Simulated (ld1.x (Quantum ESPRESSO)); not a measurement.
# Cutoff test, tin (Sn), ultrasoft

```json
{
 "Element": "Sn",
 "Generator": "ld1.x (Quantum ESPRESSO) 7.5",
 "Type": "ultrasoft",
 "Functional": "BLYP",
 "Relativity": "scalar-relativistic",
 "Frozen core": "[Kr] 4d10",
 "Valence charge": "4",
 "Reference configuration": "5s1.75 5p2.25",
 "Partial waves": "5s (bound): rcut 1.65, rcutus 2.05 bohr; 5s channel at 3.5 Ry: rcut 1.65, rcutus 2.05 bohr; 5p (bound): rcut 2.40, rcutus 2.90 bohr; 5p channel at 0.5 Ry: rcut 2.40, rcutus 2.90 bohr; 5d channel at -0.15 Ry: rcut 2.40, rcutus 2.90 bohr",
 "Local potential": "all-electron potential smoothed inside 1.95 bohr (lloc = -1)",
 "Core correction": "Bessel-smoothed model core inside 1.70 bohr",
 "Augmentation charge": "PSQ, inside the norm-conserving radii"
}
```

The pseudo-atom Hamiltonian at the reference potential is diagonalised in spherical Bessel functions j_l(qr) that vanish at 20 bohr, with q² up to the cutoff. All-electron valence levels (Ry): 5s -0.7861, 5p -0.2751.

Problem. How do the lowest levels (Ry) of each channel move with the cutoff, and are there ghosts?

Solution.

```json
{"cutoff (Ry)": "8", "s #1": "-0.7842", "s #2": "-0.0357", "p #1": "-0.2749", "p #2": "0.0168", "d #1": "0.0414", "f #1": "0.0971", "f #2": "0.2218", "Σ f·Δε (mRy)": "3.8"}
{"cutoff (Ry)": "10", "s #1": "-0.7856", "s #2": "-0.0360", "p #1": "-0.2751", "p #2": "0.0168", "d #1": "0.0414", "f #1": "0.0971", "f #2": "0.2218", "Σ f·Δε (mRy)": "0.9"}
{"cutoff (Ry)": "12", "s #1": "-0.7858", "s #2": "-0.0361", "p #1": "-0.2751", "p #2": "0.0168", "d #1": "0.0414", "f #1": "0.0971", "f #2": "0.2218", "Σ f·Δε (mRy)": "0.6"}
{"cutoff (Ry)": "15", "s #1": "-0.7858", "s #2": "-0.0361", "p #1": "-0.2751", "p #2": "0.0168", "d #1": "0.0414", "f #1": "0.0971", "f #2": "0.2218", "Σ f·Δε (mRy)": "0.6"}
{"cutoff (Ry)": "400", "s #1": "-0.7861", "s #2": "-0.0361", "p #1": "-0.2751", "p #2": "0.0168", "d #1": "0.0414", "f #1": "0.0971", "f #2": "0.2218", "Σ f·Δε (mRy)": "0.0"}
```

Result: no extra level below or beside the all-electron valence levels (s, p, d, f tested); 10 mRy is reached at 8 Ry and 1 mRy at 10 Ry.

Test run stopped at test 3 of 7 (negative rho).

The calculation behind this took 1.5 s of wall time on one thread (processor not recorded).
